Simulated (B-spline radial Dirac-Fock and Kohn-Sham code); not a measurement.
Model: relaxed Dirac-Fock hole states (ΔSCF) with Breit and QED corrections and a finite nucleus. Program: an atomic code on a B-spline grid. Free atoms and ions in their tabulated ground configurations, energies from the vacuum level.

Task: Order these levels by binding energy, lowest first.
A. Ra⁺ 5p1/2
B. Rn 4f5/2
C. Tc⁶⁺ 4p1/2
D. Bh⁺ 5d5/2
E. Tm 4d5/2
F. Fr⁶⁺ 5p3/2

Result: C (135.4 eV), E (183.4 eV), A (213.0 eV), F (221.4 eV), D (226.2 eV), B (236.4 eV).

Values without a named source are computed, but for edge energies of neutral atoms, which are taken from tables.
